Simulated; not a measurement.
Values are calculated unless marked as measured or tabulated.
The mendelevium ion Md19+, 82 electrons, occupied as [Hg] 5f2. Code: a radial shooting solver on a logarithmic mesh with Libxc functionals. Model: scalar-relativistic Kohn-Sham, PBE, spin-polarised, spherical densities, finite nucleus; open shells are filled with parallel spins first (spin-orbit coupling, left out, can overturn this in heavy ions); Fermi nuclear charge, rms radius 5.89 fm (estimated from 0.836 A^(1/3) + 0.57 fm).

Unscreened Slater integrals over Kohn-Sham orbitals (eV). They are taken over the spin-up orbitals.

F0(5f,5f): 31.234
F2(5f,5f): 16.316
F4(5f,5f): 11.064
F6(5f,5f): 8.3009
F0(5f,6s): 26.512
G3(5f,6s): 6.5261
F0(5f,5d): 33.195
F2(5f,5d): 17.194
F4(5f,5d): 11.641
G1(5f,5d): 21.329
G3(5f,5d): 13.569
G5(5f,5d): 9.8538
F0(5f,5p): 34.574
F2(5f,5p): 17.334
G2(5f,5p): 15.748
G4(5f,5p): 10.900
F0(6s,6s): 24.010
F0(6s,5d): 27.523
G2(6s,5d): 4.8430
F0(6s,5p): 28.193
G1(6s,5p): 3.0164
F0(5d,5d): 35.695
F2(5d,5d): 18.995
F4(5d,5d): 13.089
F0(5d,5p): 37.491
F2(5d,5p): 19.813
G1(5d,5p): 24.896
G3(5d,5p): 15.831
F0(5p,5p): 39.700
F2(5p,5p): 21.408

Derived for the open shells (J is the average intra-shell exchange parameter used in DFT+U). 5f: F4/F2 = 0.678, F6/F2 = 0.509, J = (286 F2 + 195 F4 + 250 F6)/6435 = 1.383 eV.

The calculation behind this took 0.29 s of wall time on one thread (processor not recorded).
